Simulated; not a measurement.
Reactions of CH₇NOSn (`C[O][SnH2][NH2]`).

Isolated molecules relaxed with PBE0-D4/def2-TZVP; ΔE leaves out vibrations. CCSD(T)/CBS is the MP2 limit (def2-TZVPP, def2-QZVPP) plus CCSD(T) − MP2 in def2-TZVPP, frozen cores. This one scheme is used for every species, atoms too. Open shells (•) are unrestricted, without spin–orbit coupling. Spin–orbit coupling would lower the free atoms: a little for F. def2 core potentials past Kr. For Br, Se, Sn outer-core shells are correlated without core-valence functions, so the limit isn't a true one: a few kJ/mol of doubt a bond, and 10 to 20 or more in all where bonds break to atoms. Scalar relativity is left out up to krypton. Each species was taken in one conformer, which may not be the lowest.

| reaction | HF/CBS(def2) (kJ/mol) |
| --- | --- |
| `C[O][SnH2][NH2]` + H₂Se → `C[O][SnH2][SeH]` + NH₃ | -84 |
| `C[O][SnH2][NH2]` + HBr → `C[O][SnH2][Br]` + NH₃ | -125 |
| `C[O][SnH2][NH2]` + `C#CO` → `C#C[O][SnH2][NH2]` + CH₃OH | -42 |
| `C[O][SnH2][NH2]` + `OC([SiH3])S` → `CSC(O)[SiH3]` + `[NH2][SnH2][OH]` | -43 |
| `C[O][SnH2][NH2]` + F• → `C[O][SnH][NH2]`• + H–F | -154 |

Question: Give the CCSD(T)/CBS values in the same order. (An estimate is asked.)

Answer: the program gave: -87, -114, -38, -55, -267 kJ/mol.

Largest T1 diagnostic: 0.018, for `C[O][SnH][NH2]`•.

Wall-clock times of runs on species here (2 to 13 atoms): PBE0-D4/def2-TZVPP single point (14 runs), 0.15 to 9 s each; PBE0-D4/def2-TZVP vibrational analysis (11 runs), 1.2 s to 7.6 min each. They ran on 2 to 4 threads of various AMD EPYC and Arm Neoverse processors (where recorded). Some hosts were shared, and the program was a development build.
